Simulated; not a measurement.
Results of a calculation; reference values are marked as such.
The potassium ion K+, 18 electrons, occupied as [Ar]. Level of theory: scalar-relativistic Kohn-Sham, TASK exchange with Perdew-Wang LDA correlation, spin-unpolarised, spherical densities, finite nucleus; meta-GGA in the generalised Kohn-Sham scheme; Fermi nuclear charge, rms radius 3.4349 fm (a radial shooting solver on a logarithmic mesh with Libxc functionals).

Normalised radial functions P(r) = r R(r), r in bohr:

```
   r/bohr * 2s (the largest magnitude, 1.66, reaches the edge; | marks zero)
 0.006078                             |   *
 0.007726                             |    *
 0.009822                             |     *
  0.01249                             |       *
  0.01587                             |        *
  0.02002                             |         *
  0.02545                             |           *
  0.03235                             |            *
  0.04113                             |            *
  0.05228                             |            *
  0.06593                             |          *
  0.08382                             |      *
   0.1066                             |*
   0.1355                      *      |
   0.1722              *              |
   0.2172       *                     |
   0.2761  *                          |
   0.3509  *                          |
   0.4461      *                      |
   0.5672             *               |
    0.721                    *        |
   0.9093                         *   |
    1.156                            *|
    1.469                             *
    1.868                             *
    2.375                             *
    2.995                             *
    3.807                             *
     4.84                             *
```

2s: eigenvalue -367.15 eV, 1 radial node at r = 0.110 bohr, <r> = 0.387 bohr, 90 % of the charge inside 0.603 bohr.

Cost: the run behind this took 0.09 s on one thread of Intel Xeon Platinum 8375C. The host was shared, so the time is rough.
